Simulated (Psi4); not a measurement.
Input for Psi4:
```
memory 2 GB

molecule {
0 1
Ge   -0.00024667   -0.00711576    0.53700100
Cl    1.14203502    1.43906514   -0.48590803
Cl   -1.14157070   -1.42567077   -0.52491738
}

set {
  basis sto-3g
}

energy('blyp')
print_variables()
```

Question: What is the computed total energy (Psi4 with BLYP/STO-3G)?

Answer: -2963.2720 Eh

Question: What is the computed dipole moment (BLYP/STO-3G)?

Answer: 0.71 D

Question: Give the number of basis functions at the level BLYP/STO-3G.

Answer: 36

Question: Give the nuclear repulsion energy at the level BLYP/STO-3G.

Answer: 314.8987 Eh
